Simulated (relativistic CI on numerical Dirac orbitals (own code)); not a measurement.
Radial Dirac CI calculation of Ds I.

Command:

```sh
python run_levels.py task.json out
```

Input:

```
atom Ds  Z=110  charge=0  electrons=110
nucleus A=282  rms_radius_fm=6.0522
hamiltonian dirac-coulomb  breit=on  qed=on  c_scale=1
orbitals kli  potential=per-configuration
slater_scale 1
correlation none
mixing on
grid step=0.0125 r_max=323.6
scf mixing=0.4 start=green max_iterations=150 tolerance=2e-08 node_fill=0.05
configurations
  [Rn] 5f14 6d9 7s
end
```

Output:

```
SCF 1: [Rn] 5f14 6d9 7s
 iter      energy (Ha)   residual   last orbital (Ha)
    1    -45001.986761   2.73e+00     -0.74548
    2    -45031.317676   1.25e+00     -0.37930
    3    -45035.033716   6.12e-01     -0.40805
    4    -45036.186929   6.27e-02     -0.44066
    5    -45036.206342   1.64e-02     -0.43353
    6    -45036.211303   6.73e-03     -0.43896
    7    -45036.211578   8.33e-04     -0.43893
    8    -45036.211625   3.94e-04     -0.43869
    9    -45036.211588   1.13e-05     -0.43860
   10    -45036.211588   8.50e-07     -0.43861
   11    -45036.211588   4.60e-07     -0.43861
   12    -45036.211588   1.74e-08     -0.43861
orbital energies (Ha): 5f5/2 -2.2651  5f7/2 -2.0716  6s -4.4370  6p1/2 -3.1421  6p3/2 -1.8108  6d3/2 -0.4147  6d5/2 -0.3266  7s -0.4386
configuration averages (Ha): Dirac-Coulomb, Breit, QED
  6d9 7s                      -45036.211588   74.127517   53.207516
levels: no., configuration, term, J, E (cm-1), weight
   1 6d9 7s                 3D   3                0.0  1.00
   2 6d9 7s                 3D   2             5396.2  0.76
   3 6d9 7s                 3D   1            16095.0  1.00
   4 6d9 7s                 1D   2            23012.6  0.76
lowest total energy -44908.919915 Ha
end: converged
```

With so few configurations and no correlation, terms lie too far apart (by 10 to 50 % or more near neutrality), their order can be wrong, and levels of other configurations are missing. Terms and fine structure of an open d or f shell near neutrality can be off by tens of per cent either way.
